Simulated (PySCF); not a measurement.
Atom-mapped SMILES (the numbers label the heavy atoms): `[SiH3:1][CH2:2][c:3]1[n:4][o:5][cH:6][c:7]1[O:8][SiH3:9]`. Hydrogens are named by the atom that carries them.

Computed data (PySCF 2.14.0 with density-fitted response routines): PBE0/pcSseg-1 with gauge-including orbitals, geometry from GFN2-xTB. In vacuum, non-relativistic Hamiltonian, fast rotation and ring inversion assumed for equivalent nuclei, single conformer.

Predict the 2D correlation tables (HSQC, COSY, HMBC).

Results:



HSQC (one-bond C–H):
```
          δH          δC
8.18 (H(C6))  146.3 (C6)
2.46 (H(C2))    7.5 (C2)
```

COSY cross peaks (H two or three bonds apart, from the bond graph; peaks can be absent where the dihedral angle is near 90°):
```
           δH            δH
4.02 (H(Si1))  2.46 (H(C2))
```

HMBC (two and three bonds, from the bond graph):
```
           δH                      δC
 8.18 (H(C6))  159.1 (C3), 147.1 (C7)
5.13 (H(Si9))              147.1 (C7)
4.02 (H(Si1))    159.1 (C3), 7.5 (C2)
 2.46 (H(C2))  159.1 (C3), 147.1 (C7)
```

Shifts are taken against calculated references (same method and geometry level): TMS for 1H (σref 31.72), 13C (σref 186.93).

Shifts are as computed. Against solution values, carbons near 30 ppm lie about +3 ppm off and those near 130 ppm about +5 ppm. Of 1309 compounds with measured shifts, 239 miss one by over three times the rms of a fit or turn the order of signals round; such compounds aren't used in these exercises.

Cost: the PBE0/pcSseg-1 NMR shielding run behind this (18 atoms in its input) took 79 s of wall time on one thread of Arm Neoverse N1, with a peak memory of 0.87 GiB. The host was shared, so the time is rough.
